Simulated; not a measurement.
All-electron atom: neutral bismuth in [Hg] 6p(up 1.875, down 1.125) (fractional occupations, a model configuration).

Calculated with a radial shooting solver on a logarithmic mesh with Libxc functionals: non-relativistic Kohn-Sham, TPSS, spin-polarised, spherical densities, point nucleus; meta-GGA in the generalised Kohn-Sham scheme; relativity is left out, which matters for an element this heavy.

Energy parts (eV):
| part | energy |
|---|---|
| total | -546919.39 |
| kinetic | 546794.26 |
| electron-nucleus | -1301061.49 |
| Hartree | 217402.11 |
| exchange-correlation | -10054.27 |

Orbitals (lengths in bohr, moments of r in powers of bohr; <r^-3> diverges for s and p1/2; r(90%) holds 90 % of the orbital's charge):
orbital,occ.,eigenvalue (eV),<r^-3>,r(90%)
1s up,1,-81070.37,-,0.0324
1s down,1,-81070.36,-,0.0324
2s up,1,-13699.39,-,0.117
2s down,1,-13699.39,-,0.117
2p up,3,-13194.95,20360,0.104
2p down,3,-13194.94,20360,0.104
3s up,1,-3286.531,-,0.280
3s down,1,-3286.527,-,0.280
3p up,3,-3046.385,4492,0.272
3p down,3,-3046.379,4492,0.272
3d up,5,-2599.749,806.0,0.246
3d down,5,-2599.744,806.0,0.246
4s up,1,-740.3106,-,0.599
4s down,1,-740.3038,-,0.599
4p up,3,-634.1374,1088,0.609
4p down,3,-634.1294,1088,0.609
4d up,5,-438.4737,175.0,0.631
4d down,5,-438.4642,175.0,0.631
4f up,7,-173.2308,40.69,0.680
4f down,7,-173.2190,40.69,0.680
5s up,1,-126.2983,-,1.32
5s down,1,-126.2688,-,1.32
5p up,3,-90.1755,206.3,1.42
5p down,3,-90.1450,206.3,1.42
5d up,5,-31.1175,23.17,1.82
5d down,5,-31.0501,23.23,1.81
6s up,1,-11.6509,-,3.62
6s down,1,-11.1653,-,3.61
6p up,1.875,-4.9818,16.27,4.62
6p down,1.125,-4.4995,16.14,4.70

The highest occupied level is 6p down at -4.500 eV. Summed over all electrons, <r^2> = 79.91 bohr^2, which gives a Langevin (diamagnetic) susceptibility term of -63.3 x 10^-6 cm^3/mol. The spin density at the nucleus is -0.3767 e/bohr^3 (1s -0.0109, 2s 0.0075, 3s 0.0113, 4s 0.0100, 5s 0.0384, 6s -0.4332). Virial ratio -V/T = 2.00023. Spin moment in Bohr magnetons: 0.75. The density falls to 0.001 e/bohr^3 at r = 4.86 bohr.

Cost: the calculation behind this needed 0.29 s of wall time on one thread (processor not recorded).
